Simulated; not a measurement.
## Nudged elastic band run: C2H10F2Si

input.yaml

```yaml
crystal:
  periodic: [false, false, false]
  atoms:
    - { symbol: Si, position_ang: [-1.198343, 0.064199, -0.72707] }
    - { symbol: C, position_ang: [0.181639, -1.245857, -0.981639] }
    - { symbol: H, position_ang: [-2.528503, -0.649429, -0.734827] }
    - { symbol: H, position_ang: [-1.167345, 1.003991, -1.900125] }
    - { symbol: C, position_ang: [-0.987686, 1.042236, 0.897761] }
    - { symbol: H, position_ang: [2.125612, 0.796637, 0.602813] }
    - { symbol: F, position_ang: [2.102615, 1.374009, -0.163245] }
    - { symbol: H, position_ang: [1.206921, -1.066928, 0.997545] }
    - { symbol: F, position_ang: [1.762974, -0.515959, 1.541304] }
    - { symbol: H, position_ang: [1.159649, -0.753252, -1.013125] }
    - { symbol: H, position_ang: [0.144123, -2.046268, -0.225952] }
    - { symbol: H, position_ang: [0.040822, -1.74442, -1.945876] }
    - { symbol: H, position_ang: [-1.820002, 1.742362, 1.020106] }
    - { symbol: H, position_ang: [-0.056064, 1.613156, 0.858001] }
    - { symbol: H, position_ang: [-0.966513, 0.385521, 1.77423] }
magnetization:
  spin_polarized: true
basis:
  gaussian: { orbitals: "6-31G" }
hamiltonian:
  xc: pbe0
neb:
  order_check: false
  images: 5
  f_tol: 0.03
  max_iterations: 60
  final_atoms:
    - { symbol: Si, position_ang: [-0.80267161, 1.40248251, -0.72818] }
    - { symbol: C, position_ang: [0.66892012, -2.36168837, -0.4776143] }
    - { symbol: H, position_ang: [-1.16515734, 0.19005907, -1.52740091] }
    - { symbol: H, position_ang: [-1.37882535, 2.64537673, -1.33538419] }
    - { symbol: C, position_ang: [-1.13377, 1.22731114, 1.11868158] }
    - { symbol: H, position_ang: [1.80169532, 0.86258031, 0.23929436] }
    - { symbol: F, position_ang: [0.91817963, 1.58008061, -0.89257325] }
    - { symbol: H, position_ang: [1.19734187, -1.56378054, 0.04898653] }
    - { symbol: F, position_ang: [1.98698516, 0.35463963, 1.03819126] }
    - { symbol: H, position_ang: [1.08341575, -3.32686668, -0.17786816] }
    - { symbol: H, position_ang: [-0.39428976, -2.33521735, -0.22357227] }
    - { symbol: H, position_ang: [0.78747479, -2.2390042, -1.55721774] }
    - { symbol: H, position_ang: [-2.07790356, 0.70458113, 1.30017481] }
    - { symbol: H, position_ang: [-1.1749366, 2.20546543, 1.60510124] }
    - { symbol: H, position_ang: [-0.31655943, 0.65397857, 1.56928203] }
  initial_path:
    images:
      - { positions_ang: [[-1.198343, 0.064199, -0.72707], [0.181639, -1.245857, -0.981639], [-2.528503, -0.649429, -0.734827], [-1.167345, 1.003991, -1.900125], [-0.987686, 1.042236, 0.897761], [2.125612, 0.796637, 0.602813], [2.102615, 1.374009, -0.163245], [1.206921, -1.066928, 0.997545], [1.762974, -0.515959, 1.541304], [1.159649, -0.753252, -1.013125], [0.144123, -2.046268, -0.225952], [0.040822, -1.74442, -1.945876], [-1.820002, 1.742362, 1.020106], [-0.056064, 1.613156, 0.858001], [-0.966513, 0.385521, 1.77423]] }
      - { positions_ang: [[-1.01907293, 0.17554651, -0.69514145], [0.26668004, -1.32206613, -0.90571118], [-2.33314311, -0.55201267, -0.75347219], [-0.98855654, 1.06418492, -1.88489741], [-0.98186833, 1.06675476, 0.9656431], [1.97264258, 0.76500735, 0.54887154], [1.78888496, 1.32473413, -0.27823785], [1.1130606, -0.9809902, 0.78835259], [1.73567171, -0.43448271, 1.40737544], [1.26660998, -1.02148971, -1.03203216], [0.14710301, -2.14044013, -0.19566101], [-0.00868876, -1.70687394, -1.8574489], [-1.85824574, 1.69841567, 1.04433403], [-0.11638845, 1.69200636, 1.04386841], [-0.98479001, 0.37170378, 1.80405802]] }
      - { positions_ang: [[-0.83980286, 0.28689401, -0.66321289], [0.35172108, -1.39827527, -0.82978335], [-2.13778321, -0.45459635, -0.77211737], [-0.80976808, 1.12437885, -1.86966983], [-0.97605067, 1.09127352, 1.0335252], [1.81967317, 0.73337771, 0.49493008], [1.47515492, 1.27545927, -0.39323069], [1.0192002, -0.89505239, 0.57916018], [1.70836941, -0.35300642, 1.27344689], [1.37357096, -1.28972742, -1.05093932], [0.15008302, -2.23461225, -0.16537002], [-0.05819952, -1.66932788, -1.76902179], [-1.89648948, 1.65446934, 1.06856205], [-0.17671291, 1.77085672, 1.22973583], [-1.00306703, 0.35788657, 1.83388604]] }
      - { positions_ang: [[-0.6605328, 0.39824152, -0.63128434], [0.43676212, -1.4744844, -0.75385553], [-1.94242332, -0.35718002, -0.79076256], [-0.63097962, 1.18457277, -1.85444224], [-0.970233, 1.11579228, 1.1014073], [1.66670375, 0.70174806, 0.44098862], [1.16142488, 1.2261844, -0.50822354], [0.9253398, -0.80911459, 0.36996778], [1.68106712, -0.27153012, 1.13951833], [1.48053194, -1.55796513, -1.06984648], [0.15306304, -2.32878438, -0.13507903], [-0.10771028, -1.63178182, -1.68059469], [-1.93473322, 1.610523, 1.09279008], [-0.23703736, 1.84970708, 1.41560324], [-1.02134404, 0.34406935, 1.86371405]] }
      - { positions_ang: [[-0.7079124, 0.73298851, -0.66358289], [0.51414812, -1.77021906, -0.66177512], [-1.68333466, -0.17476699, -1.03630867], [-0.88026153, 1.67150742, -1.68142289], [-1.02474533, 1.15296523, 1.10716539], [1.71170094, 0.75535881, 0.3737572], [1.08034313, 1.34414981, -0.63634011], [1.01600715, -1.0606699, 0.26297403], [1.7830398, -0.06280687, 1.10574264], [1.34815988, -2.14759898, -0.77252037], [-0.0293879, -2.3309287, -0.16457678], [0.19068474, -1.83418928, -1.63946904], [-1.98245666, 1.30854238, 1.16191832], [-0.54967044, 1.9682932, 1.47876924], [-0.78641584, 0.44737243, 1.76557005]] }
      - { positions_ang: [[-0.755292, 1.06773551, -0.69588145], [0.59153412, -2.06595371, -0.56969471], [-1.424246, 0.00764604, -1.28185479], [-1.12954344, 2.15844208, -1.50840354], [-1.07925767, 1.19013819, 1.11292349], [1.75669813, 0.80896956, 0.30652578], [0.99926138, 1.46211521, -0.76445668], [1.10667451, -1.31222522, 0.15598028], [1.88501248, 0.14591638, 1.07196695], [1.21578781, -2.73723283, -0.47519427], [-0.21183883, -2.33307302, -0.19407452], [0.48907977, -2.03659674, -1.59834339], [-2.03018011, 1.00656175, 1.23104657], [-0.86230352, 2.08687931, 1.54193524], [-0.55148763, 0.5506755, 1.66742604]] }
      - { positions_ang: [[-0.80267161, 1.40248251, -0.72818], [0.66892012, -2.36168837, -0.4776143], [-1.16515734, 0.19005907, -1.52740091], [-1.37882535, 2.64537673, -1.33538419], [-1.13377, 1.22731114, 1.11868158], [1.80169532, 0.86258031, 0.23929436], [0.91817963, 1.58008061, -0.89257325], [1.19734187, -1.56378054, 0.04898653], [1.98698516, 0.35463963, 1.03819126], [1.08341575, -3.32686668, -0.17786816], [-0.39428976, -2.33521735, -0.22357227], [0.78747479, -2.2390042, -1.55721774], [-2.07790356, 0.70458113, 1.30017481], [-1.1749366, 2.20546543, 1.60510124], [-0.31655943, 0.65397857, 1.56928203]] }
```

Run as:

```bash
$ dft run input.yaml --threads 2 --pin off --max-ram 3072MiB --backend cpu --events-out ev --progress --plain --runs-dir out
```

Output, in part (warnings, iteration lines, the closing report on the highest movable image, with atoms numbered from 0):

```
NEB end point (image 0): max|allowed force component| = 1.455e-2 eV/Å (the criterion of neb.relax_end_points is 1.000e-2)
NEB end point (image 6): max|allowed force component| = 7.671e-3 eV/Å (the criterion of neb.relax_end_points is 1.000e-2)
NEB iter   1: max|band force component| = 9.519e0 eV/Å  barrier→ = 4.0537 eV  barrier← = 5.3878 eV  Δτ_max = 0.2000 Å  (183 SCF iters)
NEB iter   2: max|band force component| = 1.936e0 eV/Å  barrier→ = 1.6515 eV  barrier← = 2.9856 eV  Δτ_max = 0.1990 Å  (145 SCF iters)
NEB iter   3: max|band force component| = 1.490e0 eV/Å  barrier→ = 1.6664 eV  barrier← = 3.0004 eV  Δτ_max = 0.1981 Å  (139 SCF iters)
NEB iter   4: max|band force component| = 1.659e0 eV/Å  barrier→ = 1.0945 eV  barrier← = 2.4285 eV  Δτ_max = 0.0991 Å  (132 SCF iters)
NEB iter   5: max|band force component| = 1.956e0 eV/Å  barrier→ = 0.9372 eV  barrier← = 2.2712 eV  Δτ_max = 0.0499 Å  (131 SCF iters)
NEB iter   6: max|band force component| = 1.146e0 eV/Å  barrier→ = 0.9423 eV  barrier← = 2.2763 eV  Δτ_max = 0.0499 Å  (125 SCF iters)
NEB iter   7: max|band force component| = 6.596e-1 eV/Å  barrier→ = 0.9220 eV  barrier← = 2.2560 eV  CI = image 2  Δτ_max = 0.0993 Å  (126 SCF iters)
NEB iter   8: max|band force component| = 9.156e-1 eV/Å  barrier→ = 0.9397 eV  barrier← = 2.2737 eV  CI = image 2  Δτ_max = 0.1971 Å  (125 SCF iters)
NEB iter   9: max|band force component| = 1.029e0 eV/Å  barrier→ = 1.1350 eV  barrier← = 2.4690 eV  CI = image 2  Δτ_max = 0.1911 Å  (127 SCF iters)
NEB iter  10: max|band force component| = 7.633e-1 eV/Å  barrier→ = 1.4095 eV  barrier← = 2.7435 eV  CI = image 2  Δτ_max = 0.1388 Å  (133 SCF iters)
NEB iter  11: max|band force component| = 1.135e0 eV/Å  barrier→ = 1.4498 eV  barrier← = 2.7838 eV  CI = image 2  Δτ_max = 0.0684 Å  (127 SCF iters)
NEB iter  12: max|band force component| = 4.856e-1 eV/Å  barrier→ = 1.3928 eV  barrier← = 2.7268 eV  CI = image 2  Δτ_max = 0.0587 Å  (126 SCF iters)
NEB iter  13: max|band force component| = 3.136e-1 eV/Å  barrier→ = 1.3780 eV  barrier← = 2.7121 eV  CI = image 2  Δτ_max = 0.0583 Å  (123 SCF iters)
NEB iter  14: max|band force component| = 1.557e-1 eV/Å  barrier→ = 1.3704 eV  barrier← = 2.7044 eV  CI = image 2  Δτ_max = 0.0547 Å  (125 SCF iters)
NEB iter  15: max|band force component| = 9.407e-2 eV/Å  barrier→ = 1.3656 eV  barrier← = 2.6996 eV  CI = image 2  Δτ_max = 0.0442 Å  (125 SCF iters)
NEB iter  16: max|band force component| = 8.857e-2 eV/Å  barrier→ = 1.3648 eV  barrier← = 2.6988 eV  CI = image 2  Δτ_max = 0.0770 Å  (126 SCF iters)
NEB iter  17: max|band force component| = 1.054e-1 eV/Å  barrier→ = 1.3652 eV  barrier← = 2.6992 eV  CI = image 2  Δτ_max = 0.0386 Å  (127 SCF iters)
NEB iter  18: max|band force component| = 4.700e-2 eV/Å  barrier→ = 1.3618 eV  barrier← = 2.6958 eV  CI = image 2  Δτ_max = 0.0364 Å  (121 SCF iters)
NEB iter  19: max|band force component| = 2.815e-2 eV/Å  barrier→ = 1.3610 eV  barrier← = 2.6951 eV  CI = image 2  Δτ_max = 0.0201 Å  (119 SCF iters)
NEB iter  20: max|band force component| = 2.261e-2 eV/Å  barrier→ = 1.3605 eV  barrier← = 2.6946 eV  CI = image 2  Δτ_max = 0.0000 Å  (162 SCF iters)
Total energy: -15533.05838830 eV, -570.8293670849 hartree
Atom 0 at    -0.759307     0.348623    -0.569359 Å, force     0.002055    -0.007976     0.003602 eV/Å
Atom 1 at     0.416697    -1.476410    -0.758916 Å, force    -0.016762    -0.004905     0.002769 eV/Å
Atom 2 at    -1.963773    -0.553794    -0.760061 Å, force    -0.001041     0.010737     0.001130 eV/Å
Atom 3 at    -0.640205     1.122173    -1.840030 Å, force    -0.001399     0.001085    -0.004621 eV/Å
Atom 4 at    -0.969060     1.221043     1.096899 Å, force    -0.007590    -0.000247     0.000054 eV/Å
Atom 5 at     1.671482     0.600916     0.488307 Å, force    -0.022877    -0.003292    -0.010704 eV/Å
Atom 6 at     1.327985     1.172336    -0.378480 Å, force     0.006549    -0.003045     0.011577 eV/Å
Atom 7 at     0.809188    -0.900802     0.293466 Å, force    -0.000882    -0.001994    -0.017308 eV/Å
Atom 8 at     1.595459    -0.368945     1.262019 Å, force     0.017840     0.009357     0.007867 eV/Å
Atom 9 at     1.465899    -1.812163    -0.787068 Å, force     0.006234    -0.007797     0.002638 eV/Å
Atom 10 at    -0.231201    -2.311630    -0.503660 Å, force     0.004743     0.002688     0.001544 eV/Å
Atom 11 at     0.265977    -1.212821    -1.815062 Å, force     0.007389     0.008157     0.003821 eV/Å
Atom 12 at    -2.010715     1.173943     1.423627 Å, force    -0.001754    -0.001193    -0.001759 eV/Å
Atom 13 at    -0.647195     2.260832     1.006944 Å, force     0.002861    -0.002105    -0.000008 eV/Å
Atom 14 at    -0.331334     0.736699     1.841275 Å, force     0.004633     0.000529    -0.000602 eV/Å
Dipole moment:    -0.426014    -0.255240    -0.298707 e Å
```

The forces met the threshold. The band force fell under the threshold earlier too, but the program's further tests of the path sent the band on. Neighbouring images differ by up to 2.1 eV, so the band resolves the path poorly. A vibrational analysis at the climbing image gives one clearly imaginary mode, 818i cm⁻¹: a first-order saddle point. The orbitals stay closed-shell, which can raise the energy where a bond breaks towards radicals; this wasn't checked here. Limits of this set-up: no polarisation functions.

Final band (atoms are numbered from 1 in the order of the input):

```tsv
image	path coordinate (Å)	energy (kJ/mol)	Si1–C2 (Å)	H6–F7 (Å)	H8–F9 (Å)
0	0.00	0.0	1.92	0.96	0.95
1	1.47	12.4	1.93	0.96	0.96
2	2.94	131.3	2.18	1.09	1.36
3	4.45	-71.7	3.04	1.55	2.05
4	5.97	-127.3	3.85	1.61	2.29
5	7.49	-129.0	4.41	1.61	2.31
6	9.01	-128.7	4.05	1.61	2.30
```

The run took 4.4 min on 2 threads of Arm Neoverse V2 (shared host), peak memory 0.23 GiB.
